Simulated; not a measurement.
A trace of molecular dynamics of CH8BF2NO (14 atoms, charge 0, multiplicity 1).

All numbers below come from UKS PBE0/STO-3G.

- ensemble: NVE (velocity Verlet)
- starting velocities drawn for: 1000 K
- seed: 344815

```json
{"time (fs)": "0", "T (K)": "1000", "potential energy less start (eV)": "0.000", "conserved less start (meV/atom)": "0.00"}
{"time (fs)": "3", "T (K)": "1216", "potential energy less start (eV)": "-0.347", "conserved less start (meV/atom)": "-0.80"}
{"time (fs)": "6", "T (K)": "951", "potential energy less start (eV)": "0.069", "conserved less start (meV/atom)": "-0.56"}
{"time (fs)": "9", "T (K)": "923", "potential energy less start (eV)": "0.118", "conserved less start (meV/atom)": "-0.10"}
{"time (fs)": "12", "T (K)": "1294", "potential energy less start (eV)": "-0.471", "conserved less start (meV/atom)": "-1.11"}
{"time (fs)": "15", "T (K)": "992", "potential energy less start (eV)": "0.003", "conserved less start (meV/atom)": "-0.60"}
{"time (fs)": "18", "T (K)": "1189", "potential energy less start (eV)": "-0.301", "conserved less start (meV/atom)": "-0.60"}
{"time (fs)": "21", "T (K)": "1152", "potential energy less start (eV)": "-0.248", "conserved less start (meV/atom)": "-0.80"}
{"time (fs)": "24", "T (K)": "996", "potential energy less start (eV)": "0.001", "conserved less start (meV/atom)": "-0.34"}
{"time (fs)": "27", "T (K)": "1169", "potential energy less start (eV)": "-0.270", "conserved less start (meV/atom)": "-0.58"}
{"time (fs)": "30", "T (K)": "1297", "potential energy less start (eV)": "-0.465", "conserved less start (meV/atom)": "-0.29"}
{"time (fs)": "33", "T (K)": "1375", "potential energy less start (eV)": "-0.582", "conserved less start (meV/atom)": "-0.07"}
{"time (fs)": "36", "T (K)": "1332", "potential energy less start (eV)": "-0.521", "conserved less start (meV/atom)": "-0.41"}
{"time (fs)": "39", "T (K)": "1236", "potential energy less start (eV)": "-0.365", "conserved less start (meV/atom)": "0.08"}
{"time (fs)": "42", "T (K)": "981", "potential energy less start (eV)": "0.042", "conserved less start (meV/atom)": "0.95"}
{"time (fs)": "45", "T (K)": "1285", "potential energy less start (eV)": "-0.448", "conserved less start (meV/atom)": "-0.44"}
{"time (fs)": "48", "T (K)": "1194", "potential energy less start (eV)": "-0.300", "conserved less start (meV/atom)": "-0.02"}
{"time (fs)": "51", "T (K)": "1034", "potential energy less start (eV)": "-0.037", "conserved less start (meV/atom)": "1.10"}
{"time (fs)": "54", "T (K)": "1351", "potential energy less start (eV)": "-0.553", "conserved less start (meV/atom)": "-0.63"}
{"time (fs)": "57", "T (K)": "1106", "potential energy less start (eV)": "-0.168", "conserved less start (meV/atom)": "-0.25"}
{"time (fs)": "60", "T (K)": "820", "potential energy less start (eV)": "0.294", "conserved less start (meV/atom)": "1.10"}
{"time (fs)": "63", "T (K)": "1308", "potential energy less start (eV)": "-0.485", "conserved less start (meV/atom)": "-0.53"}
{"time (fs)": "66", "T (K)": "1261", "potential energy less start (eV)": "-0.411", "conserved less start (meV/atom)": "-0.45"}
{"time (fs)": "69", "T (K)": "954", "potential energy less start (eV)": "0.083", "conserved less start (meV/atom)": "0.82"}
{"time (fs)": "72", "T (K)": "1166", "potential energy less start (eV)": "-0.258", "conserved less start (meV/atom)": "-0.01"}
{"time (fs)": "75", "T (K)": "1376", "potential energy less start (eV)": "-0.592", "conserved less start (meV/atom)": "-0.58"}
```

Problem. Can this run be trusted? Judge the integration.

Solution. The conserved energy stayed within 1.5 meV per atom of its start (net change -0.58 meV per atom), so the integration is sound. A run of 0.075 ps of so small a system gives no equilibrium averages. The orbitals were unrestricted but ended closed-shell. Limits of this set-up: minimal basis. The time step was 0.5 fs.

Run time: 11 min on 1 thread of Arm Neoverse V1 (shared host), peak memory 0.15 GiB.
